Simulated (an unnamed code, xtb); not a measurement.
## Relative energy of two structures of AlAsH4Si

Structure a: a singlet given by its coordinates. Structure b: `[AlH2][As]=[SiH2]`, a singlet. Both are isolated molecules in the gas phase, relaxed with B3LYP-D3(BJ)/def2-SVP; the shapes shown needn't be the lowest conformers.

a (Å):

```json
{"atom": "Al", "x (Å)": "0.1368", "y (Å)": "-1.7354", "z (Å)": "1.1684"}
{"atom": "As", "x (Å)": "-0.8522", "y (Å)": "-0.5807", "z (Å)": "-0.5087"}
{"atom": "Si", "x (Å)": "0.1700", "y (Å)": "0.8684", "z (Å)": "1.0317"}
{"atom": "H", "x (Å)": "0.7277", "y (Å)": "-2.7709", "z (Å)": "2.1955"}
{"atom": "H", "x (Å)": "0.7863", "y (Å)": "-0.1180", "z (Å)": "2.0962"}
{"atom": "H", "x (Å)": "1.3740", "y (Å)": "1.6476", "z (Å)": "0.6172"}
{"atom": "H", "x (Å)": "-0.6814", "y (Å)": "1.7408", "z (Å)": "1.8935"}
```

Close contacts (Å): Al1–As2 2.26, Al1–Si3 2.61, As2–Si3 2.35, Al1–H4 1.57, Al1–H5 1.97, Si3–H5 1.58, Si3–H6 1.49, Si3–H7 1.49.

b (Å):

```xyz
7

Al    1.3028    0.0293    2.4962
As   -0.2991   -1.6506    1.8047
Si   -0.8168   -0.4425    0.0599
H     2.1237   -0.2343    3.8283
H    -0.2597    0.8810   -0.3426
H     1.5390    1.3576    1.6585
H    -1.8409   -0.8821   -0.9321
```

Energies in hartree; the thermal terms are from B3LYP-D3(BJ)/def2-SVP harmonic frequencies (ideal gas, rigid rotor, one conformer each, 298.15 K, 1 atm) and include the zero-point energy:

```
                                a            b
E, CCSD(T)/def2-TZVP  −2767.899028  −2767.888715
   zero-point energy      0.032869      0.030798
        H(298 K) − E      0.039243      0.037902
        G(298 K) − E      0.003425      0.000236
```

Q: Work out ΔE, ΔE₀, ΔH and ΔG for a → b in kJ/mol (1 Eh = 2625.50 kJ/mol) and the equilibrium ratio [b]/[a].

A: 1. ΔE = −2767.888715 − (−2767.899028) = +0.010313 Eh = +27.08 kJ/mol.
2. ΔE₀ = ΔE + ΔZPE = +0.010313 + (−0.002071) Eh = +21.64 kJ/mol.
3. ΔH = ΔE + (−0.001341) Eh = +23.56 kJ/mol.
4. ΔG = ΔE + (−0.003189) Eh = +18.70 kJ/mol, so ΔS = (ΔH − ΔG)/T = +16.3 J/(mol K).
5. kT = 0.9442 mEh, so K = [b]/[a] = exp(−ΔG/kT) = exp(−7.55) ≈ 5.3 × 10^−4.

Structure a is favoured at this temperature. An error of 4 kJ/mol in ΔG would change K by a factor of 5. Mirror images and further conformers aren't counted.

Other levels gave ΔE = +18.0 (B3LYP-D3(BJ)/def2-SVP); +12.7 (HF/def2-TZVP); +30.7 (MP2/def2-TZVP) kJ/mol. The correlated steps freeze 19 core orbitals; the filled d shell of As is correlated, in a basis made for valence electrons. Programs: unnamed code.

Hardware: one thread of AMD EPYC (Zen 3). The unnamed code was a development build.
